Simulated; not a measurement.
RuCp(CO)2 (C7H5O2Ru), 15 atoms. Hardware: 4 threads of Arm Neoverse V2 on a shared host.

In the def2 sets Ru takes a core potential; there is no spin–orbit coupling.

Q: How many basis functions does each of these runs have, and roughly what does it cost? PBE-D4/def2-SVP, charge 0 quartet, energy with a search over starts; HSE06-D4/def2-TZVP, charge 0 quartet, energy, from earlier orbitals; PBE0-D4/def2-SVP, charge 0 doublet, energy, from earlier orbitals; ωB97M-V/def2-TZVP, charge 0 quartet, energy, from earlier orbitals; PBE-D4/def2-SVP, charge 0 doublet, relaxation, 11 steps; PBE-D4/def2-TZVP, charge 0 doublet, energy, from earlier orbitals; HSE06-D4/def2-TZVP, charge 0 doublet, energy, from earlier orbitals; PBE0-D4/def2-TZVP, charge 1 triplet at the geometry of the charge 0 doublet, energy; PBE0-D4/def2-TZVP, charge -1 singlet at the geometry of the charge 0 doublet, energy; r2SCAN-D4/def2-TZVP, charge -1 singlet at the geometry of the charge 0 doublet, energy, from earlier orbitals; PBE-D4/def2-TZVP, charge -1 singlet at the geometry of the charge 0 doublet, energy, from earlier orbitals; PBE0-D4/def2-TZVP, charge 0 quartet, energy, from earlier orbitals.

A: Other jobs shared the machine, so times can vary by a factor of up to 3. A dash marks memory too small to be measured apart from the calling script's.

```json
{"run": "PBE-D4/def2-TZVP, charge -1 singlet at the geometry of the charge 0 doublet, energy, from earlier orbitals", "functions": "349", "fitting or Cholesky vectors": "2136", "wall time": "6 s", "peak host memory (GiB)": "–"}
{"run": "PBE0-D4/def2-SVP, charge 0 doublet, energy, from earlier orbitals", "functions": "182", "fitting or Cholesky vectors": "1861", "wall time": "8 s", "peak host memory (GiB)": "0.76"}
{"run": "PBE0-D4/def2-TZVP, charge -1 singlet at the geometry of the charge 0 doublet, energy", "functions": "349", "fitting or Cholesky vectors": "2160", "wall time": "11 s", "peak host memory (GiB)": "1.5"}
{"run": "PBE-D4/def2-TZVP, charge 0 doublet, energy, from earlier orbitals", "functions": "349", "fitting or Cholesky vectors": "2136", "wall time": "13 s", "peak host memory (GiB)": "0.77"}
{"run": "r2SCAN-D4/def2-TZVP, charge -1 singlet at the geometry of the charge 0 doublet, energy, from earlier orbitals", "functions": "349", "fitting or Cholesky vectors": "2136", "wall time": "13 s", "peak host memory (GiB)": "0.72"}
{"run": "PBE-D4/def2-SVP, charge 0 quartet, energy with a search over starts", "functions": "182", "fitting or Cholesky vectors": "1981", "wall time": "13 s", "peak host memory (GiB)": "–"}
{"run": "HSE06-D4/def2-TZVP, charge 0 quartet, energy, from earlier orbitals", "functions": "349", "fitting or Cholesky vectors": "2160", "wall time": "30 s", "peak host memory (GiB)": "1.7"}
{"run": "HSE06-D4/def2-TZVP, charge 0 doublet, energy, from earlier orbitals", "functions": "349", "fitting or Cholesky vectors": "2160", "wall time": "30 s", "peak host memory (GiB)": "1.8"}
{"run": "PBE0-D4/def2-TZVP, charge 0 quartet, energy, from earlier orbitals", "functions": "349", "fitting or Cholesky vectors": "2160", "wall time": "37 s", "peak host memory (GiB)": "1.6"}
{"run": "PBE-D4/def2-SVP, charge 0 doublet, relaxation, 11 steps", "functions": "182", "fitting or Cholesky vectors": "1981", "wall time": "42 s", "peak host memory (GiB)": "–"}
{"run": "PBE0-D4/def2-TZVP, charge 1 triplet at the geometry of the charge 0 doublet, energy", "functions": "349", "fitting or Cholesky vectors": "2160", "wall time": "2.2 min", "peak host memory (GiB)": "1.8"}
{"run": "ωB97M-V/def2-TZVP, charge 0 quartet, energy, from earlier orbitals", "functions": "349", "fitting or Cholesky vectors": "2147", "wall time": "3.7 min", "peak host memory (GiB)": "2.3"}
```
